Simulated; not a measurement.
Results of a calculation; reference values are marked as such.
The tungsten ion W+, 73 electrons, occupied as [Xe] 4f14 5d4 6s1 (the NIST ground configuration).

Code: a radial shooting solver on a logarithmic mesh with Libxc functionals. Model: scalar-relativistic Kohn-Sham, LDA (Slater exchange, Perdew-Wang correlation), spin-polarised, spherical densities, finite nucleus; open shells are filled with parallel spins first (spin-orbit coupling, left out, can overturn this in heavy ions); Fermi nuclear charge, rms radius 5.3658 fm.

Energy parts (hartree):
| part | energy |
|---|---|
| total | -16130.3626 |
| kinetic | 17762.2981 |
| electron-nucleus | -39865.7166 |
| Hartree | 6286.2526 |
| exchange-correlation | -313.1967 |

Orbitals (lengths in bohr, moments of r in powers of bohr; r(max) is where P^2 peaks):
| orbital | occ. | eigenvalue (hartree) | <r^4> | r(max) | <1/r> |
|---|---|---|---|---|---|
| 1s up | 1 | -2551.094 | 5.832e-07 | 0.01147 | 86.98 |
| 1s down | 1 | -2551.094 | 5.832e-07 | 0.01147 | 86.98 |
| 2s up | 1 | -440.6106 | 0.00008773 | 0.06573 | 20.34 |
| 2s down | 1 | -440.6043 | 0.00008773 | 0.06573 | 20.34 |
| 2p up | 3 | -385.6346 | 0.00006879 | 0.05389 | 18.44 |
| 2p down | 3 | -385.6293 | 0.00006879 | 0.05389 | 18.44 |
| 3s up | 1 | -101.6625 | 0.003229 | 0.1854 | 7.530 |
| 3s down | 1 | -101.6597 | 0.003229 | 0.1854 | 7.530 |
| 3p up | 3 | -85.37466 | 0.003470 | 0.1835 | 6.957 |
| 3p down | 3 | -85.37172 | 0.003469 | 0.1835 | 6.957 |
| 3d up | 5 | -66.57303 | 0.002679 | 0.1493 | 6.575 |
| 3d down | 5 | -66.56856 | 0.002679 | 0.1493 | 6.575 |
| 4s up | 1 | -21.15966 | 0.07584 | 0.4208 | 3.204 |
| 4s down | 1 | -21.15349 | 0.07581 | 0.4208 | 3.204 |
| 4p up | 3 | -15.81216 | 0.1011 | 0.4413 | 2.911 |
| 4p down | 3 | -15.80585 | 0.1010 | 0.4413 | 2.911 |
| 4d up | 5 | -9.02490 | 0.1490 | 0.4522 | 2.590 |
| 4d down | 5 | -9.01708 | 0.1484 | 0.4522 | 2.590 |
| 5s up | 1 | -3.20574 | 2.445 | 0.9631 | 1.251 |
| 5s down | 1 | -3.14885 | 2.377 | 0.9599 | 1.260 |
| 5p up | 3 | -1.89574 | 4.928 | 1.094 | 1.048 |
| 5p down | 3 | -1.82119 | 4.735 | 1.087 | 1.060 |
| 4f up | 7 | -1.50251 | 0.5304 | 0.4280 | 2.081 |
| 4f down | 7 | -1.48711 | 0.5000 | 0.4277 | 2.089 |
| 6s up | 1 | -0.48601 | 132.6 | 2.536 | 0.4371 |
| 5d up | 4 | -0.47353 | 38.35 | 1.499 | 0.6668 |
| 6s down | 0 | -0.39576 | 171.9 | 2.595 | 0.4151 |
| 5d down | 0 | -0.37326 | 45.06 | 1.475 | 0.6671 |
| 6p up | 0 | -0.27422 | 382.5 | 3.244 | 0.3354 |
| 6p down | 0 | -0.21377 | 611.3 | 3.501 | 0.2995 |
| 7s up | 0 | -0.12075 | 4517 | 6.368 | 0.1820 |
| 7s down | 0 | -0.10743 | 6331 | 6.936 | 0.1679 |

The highest occupied level is 5d up at -12.885 eV. The spin density at the nucleus is 83.98 e/bohr^3 (1s 0.12, 2s -0.81, 3s 0.05, 4s 0.50, 5s -14.59, 6s 98.69). The electron density at the nucleus is 1.51e+06 e/bohr^3 (large components only). Summed over all electrons, <r^2> = 53.05 bohr^2, which gives a Langevin (diamagnetic) susceptibility term of -42 x 10^-6 cm^3/mol. The density falls to 0.001 e/bohr^3 at r = 4.26 bohr. For comparison, the ionisation energy in NIST's Atomic Spectra Database is 16.4 eV (semi-empirical). In exact Kohn-Sham theory the highest level is minus the ionisation energy, but local and semilocal functionals leave it too shallow, through self-interaction and a potential that decays too fast; potentials with the right tail come closer.

The calculation behind this took 0.28 s on one thread (processor not recorded).
